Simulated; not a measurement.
Start from `C#[C][Hf]([OH])([Cl])[N](C)C` and change one element to get `C#[C][Zr]([OH])([Cl])[N](C)C`.

PBE0-D4/def2-TZVP geometries, multiplicity 1. Each molecule was computed in one conformer, which needn't be the lowest.

Elements past krypton have def2 core potentials.

```
                                          property  `C#[C][Hf]([OH])([Cl])[N](C)C`
size of the dipole moment (ωB97M-V/def2-TZVPP) / D                            2.58
           HOMO–LUMO gap (ωB97M-V/def2-TZVPP) / eV                            9.91
                 LUMO energy (PBE/def2-TZVPP) / eV                           -1.92
              HOMO–LUMO gap (PBE0/def2-TZVPP) / eV                            5.68
                HOMO energy (PBE0/def2-TZVPP) / eV                           -6.78
             HOMO–LUMO gap (B3LYP/def2-TZVPP) / eV                            5.28
```

Task: What does the change do to each property? (Estimate.)

Result: Computed: 
```csv
property,`C#[C][Zr]([OH])([Cl])[N](C)C`,shift
size of the dipole moment (ωB97M-V/def2-TZVPP) / D,2.80,0.22
HOMO–LUMO gap (ωB97M-V/def2-TZVPP) / eV,9.69,-0.22
LUMO energy (PBE/def2-TZVPP) / eV,-2.24,-0.32
HOMO–LUMO gap (PBE0/def2-TZVPP) / eV,5.46,-0.22
HOMO energy (PBE0/def2-TZVPP) / eV,-6.88,-0.10
HOMO–LUMO gap (B3LYP/def2-TZVPP) / eV,5.06,-0.22
```

With PBE0 the HOMO falls by 0.10 eV and the LUMO falls by 0.33 eV, so the gap narrows by about 0.23 eV. PBE moves the HOMO by -0.11 eV and ωB97M-V by -0.09 eV. Dipoles are sizes alone; their direction can turn.

B3LYP here is the variant with VWN-RPA as its local correlation; programs differ in this.

Positive LUMOs are unbound, so they and the gaps depend on the basis.

Wall-clock times of runs on species here (16 atoms): PBE0-D4/def2-TZVPP single point (2 runs), 3.9 s each; B97M-V/def2-TZVPP single point (2 runs), 4.8 to 7.5 s each; wB97M-V/def2-TZVPP single point (2 runs), 9 to 9.1 s each; PBE0-D4/def2-TZVP relaxation (2 runs), 54 to 66 s each; PBE0-D4/def2-TZVP vibrational analysis (2 runs), 2.9 to 3.1 min each. They ran on one NVIDIA H100 GPU, with 2 threads of AMD EPYC 7R13. The hosts and some GPUs were shared, and the program was a development build.
